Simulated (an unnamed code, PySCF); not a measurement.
Lewis adduct: BGeH5 (SMILES [BH2][GeH3]) (first 7 atoms) with H2O (SMILES O); geometry from B3LYP-D3(BJ)/def2-TZVP.
(charge 0, multiplicity 1):
```
atom    x (Å)    y (Å)    z (Å)
----  -------  -------  -------
B      1.2228   0.2876   0.8022
Ge    -0.6192  -0.0185  -0.1290
H      2.0332  -0.5662   0.5876
H      1.6274   1.4131   0.7644
H     -0.5644   0.0266  -1.6702
H     -1.2459  -1.3967   0.2370
H     -1.7065   1.0102   0.2943
O      0.9414   0.0806   2.4767
H      0.5703  -0.7957   2.6521
H      0.3058   0.7356   2.7976
```

Monomers are frozen at their geometry in the pair; levels with a basis set take the counterpoise correction.

Cores are frozen in the correlated methods. Filled d and f shells under p-block atoms count as core. CBS: X⁻³ extrapolation of the correlation energy, Hartree–Fock from the larger set.

Run with the unnamed code (Gaussian orbitals); PySCF for the dispersion terms. Values without a source in brackets are computed.

| level | interaction energy (meV) |
|---|---|
| HF/aug-cc-pVTZ | -712.1 |
| PBE/def2-TZVPPD | -1147.2 |
| B3LYP-D3(BJ)/def2-TZVPPD | -1074.9 |
| CAM-B3LYP/def2-TZVPPD | -1084.5 |
| B2PLYP-D3(BJ)/def2-TZVPPD | -1064.7 |
| B2PLYP-D4/def2-TZVPPD | -1056.6 |
| MP2/aug-cc-pVDZ | ___ |
| CCSD/aug-cc-pVDZ | ___ |
| MP2/CBS(aug-cc-pVDZ, aug-cc-pVTZ) + ΔCCSD(T)/aug-cc-pVDZ | -1065.5 |

Problem. Some entries are withheld; supply them.

Solution. 
- MP2/aug-cc-pVDZ, interaction energy (meV): -952.7
- CCSD/aug-cc-pVDZ, interaction energy (meV): -854.8

The unnamed code is a first-principles code.
